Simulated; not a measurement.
Reactions of CH5ClOSi, SMILES `CO[SiH2]Cl`.

Program: an electronic-structure code. Geometries: PBE0-D4/def2-TZVP. ΔE: electronic, gas phase. CBS: MP2 limit from def2 TZ/QZ plus the TZ coupled-cluster correction, frozen cores. This one scheme is used for every species. For Ge outer-core shells are correlated without core-valence functions, which leaves a few kJ/mol of doubt a bond. Scalar relativity is left out up to krypton. One conformer a species, not always the lowest.

(1) Order these by ΔE at CCSD(T)/CBS, lowest first. (Best estimate.)
A. `CO[SiH2]Cl` + `N=CO` → `O/C=N/[SiH2]Cl` + CH₃OH
B. `CO[SiH2]Cl` + `C=N` → `C=N[SiH2]Cl` + CH₃OH
C. `CO[SiH2]Cl` + `O[SiH](O)F` → `CO[SiH2]O[SiH](O)F` + HCl
D. `CO[SiH2]Cl` + `[NH2][GeH3]` → `CO[SiH2][NH][GeH3]` + HCl
E. `CO[SiH2]Cl` + `[SiH3][GeH3]` → `Cl[SiH2][SiH2][GeH3]` + CH₃OH
F. `CO[SiH2]Cl` + PH₃ → `CO[SiH2]P` + HCl
G. `CO[SiH2]Cl` + `CC[Si](F)(F)F` → `CO[SiH2]CC[Si](F)(F)F` + HCl

Largest T1 diagnostic: 0.014, for `N=CO`.

Results:

(1) C (-5.4 kcal/mol), D (+7.9 kcal/mol), A (+10.0 kcal/mol), B (+13.3 kcal/mol), F (+21.6 kcal/mol), E (+23.9 kcal/mol), G (+27.9 kcal/mol).

Wall times of runs on species here: PBE0-D4/def2-TZVP vibrational analysis (11 runs), 1.5 s to 2.1 min each. They ran on 2 to 4 threads of various Arm Neoverse and Intel Xeon processors (where recorded). Some shared hosts; development build.
